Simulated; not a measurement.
Values are calculated unless marked as measured or tabulated.
Pd V, 42 electrons, occupied as [Kr] 4d6.

Code: a radial shooting solver on a logarithmic mesh with Libxc functionals. Model: Dirac Kohn-Sham, LDA (Slater exchange, Perdew-Wang correlation), spin-unpolarised, spherical densities, point nucleus; open shells fill j = l - 1/2 first.

Energy parts (hartree):
total: -5038.00522
kinetic: 5261.30989
electron-nucleus: -12127.02338
Hartree: 1965.09960
exchange-correlation: -137.39133

Orbitals (lengths in bohr, moments of r in powers of bohr):
orbital  occ.  eigenvalue (hartree)  <1/r>
1s1/2       2             -888.6567  48.19
2s1/2       2             -131.6326  11.08
2p1/2       2             -122.3299  11.06
2p3/2       4             -116.4815  10.42
3s1/2       2             -25.50495  3.858
3p1/2       2             -21.83054  3.766
3p3/2       4             -20.81008  3.610
3d3/2       4             -14.28094  3.445
3d5/2       6             -14.07713  3.404
4s1/2       2              -5.25161  1.488
4p1/2       2              -4.09184  1.376
4p3/2       4              -3.91706  1.328
4d3/2       4              -2.12222  1.062
4d5/2       2              -2.09903  1.051

The highest occupied level is 4d5/2 at -57.118 eV. The density falls to 0.001 e/bohr^3 at r = 2.93 bohr. For comparison, the ionisation energy in NIST's Atomic Spectra Database is 61 eV (theoretical). In exact Kohn-Sham theory the highest level is minus the ionisation energy, but local and semilocal functionals leave it too shallow, through self-interaction and a potential that decays too fast; potentials with the right tail come closer.

Beside tabulated values, note that spin-unpolarised runs miss the spin-polarisation part of the exchange energy of open shells.

Cost: the run behind this took 0.13 s on one thread (processor not recorded).
